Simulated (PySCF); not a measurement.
## TDDFT excited states: C7H10AlF3O2

Species: AlMe2(tfac), C7H10AlF3O2.
Bonds: Al1–C2, Al1–C6, Al1–O10, Al1–O19, O10–C11, C11–C12, C11–C13, C13–C14, C14–C15, C14–O19, C15–F16, C15–F17, C15–F18. Hydrogens: H3, H4, H5 on C2; H7, H8, H9 on C6; H20, H21, H22 on C12; H23 on C13.

Method: TDDFT CAM-B3LYP/def2-SVPD, vertical, gas phase, core orbitals frozen in the response (PySCF). One conformer (not necessarily the lowest) at the PBE0-D3(BJ)/def2-SVP geometry, without solvent, vibrations or thermal averaging.

Question: List the vertical singlet excitations with oscillator strengths and describe the spectrum.

Answer: 

```csv
state,λ (nm),E (eV),f,"main configurations (H = HOMO, L = LUMO)"
S1,297.3,4.17,0.067,H→L (96%)
S2,261.7,4.74,0.0009,H-3→L (97%)
S3,237.8,5.21,0.195,H-1→L (95%)
S4,219.1,5.66,0.0001,"H-2→L (70%), H-6→L (17%)"
S5,192.2,6.45,0.0001,"H-6→L (47%), H-2→L (28%), H-8→L (11%)"
S6,189.7,6.54,0.037,H→L+1 (87%)
S7,173.9,7.13,0.085,"H-1→L+1 (43%), H→L+2 (40%)"
S8,165.3,7.50,0.170,H→L+4 (65%)
S9,165.1,7.51,0.036,"H→L+7 (31%), H→L+3 (21%), H→L+4 (12%)"
S10,159.1,7.79,0.058,"H-4→L (53%), H-9→L (17%), H-5→L (13%)"
S11,158.2,7.84,0.0047,"H-1→L+1 (36%), H→L+2 (26%), H→L+6 (16%)"
S12,156.8,7.91,0.0014,"H-5→L (47%), H→L+5 (20%), H-1→L+4 (10%)"
S13,155.3,7.99,0.065,"H-5→L (38%), H-4→L (26%), H→L+5 (12%)"
S14,153.7,8.07,0.0050,"H→L+6 (31%), H-1→L+2 (21%), H→L+2 (12%)"
S15,152.3,8.14,0.0042,H-7→L (84%)
```

Triplets, Tamm–Dancoff:

```
state  E (eV)  λ (nm)  main configurations (H = HOMO, L = LUMO)
   T1    2.87   431.6                    H-1→L (50%), H→L (49%)
   T2    4.41   281.3                               H-3→L (96%)
   T3    4.65   266.4                    H→L (50%), H-1→L (49%)
   T4    5.44   227.8                  H-2→L (53%), H-6→L (27%)
```

The lowest singlet lies at 4.17 eV (297 nm, ultraviolet) and is of moderate strength; its leading configuration is HOMO→LUMO (96%). The most intense listed level is S3 at 5.21 eV (238 nm, f = 0.195), 1.04 eV above S1. S8/S9 lie within about 0.01 eV of each other. Löwdin shares by element: HOMO carbon 53% or more, aluminium 14% (atoms not listed hold the other 34%); LUMO carbon 47% or more, oxygen 29% (atoms not listed hold the other 24%). Weighted by f, the mean energy of these states is 6.56 eV. The listed states span 3.97 eV, and the widest gap between neighbours is 0.79 eV (S4 to S5). Of the 15 states listed, 8 reach f = 0.01 and 2 stay under 0.0005. No computed singlet lies in the visible range (380 to 750 nm); the lowest, at 297 nm, stands 0.91 eV above its violet end (3.26 eV); a Tamm–Dancoff triplet lies at 432 nm, without intensity as long as spin–orbit coupling is left out. Only the lowest 15 singlets were computed, as vertical energies without vibronic structure.

Cost: a run of the TDDFT CAM-B3LYP/def2-SVPD calculation behind this (23 atoms in its input) took 2.5 min on 2 threads of Intel Xeon Platinum 8488C, with a peak memory of 2.5 GiB. The host was shared with other jobs.
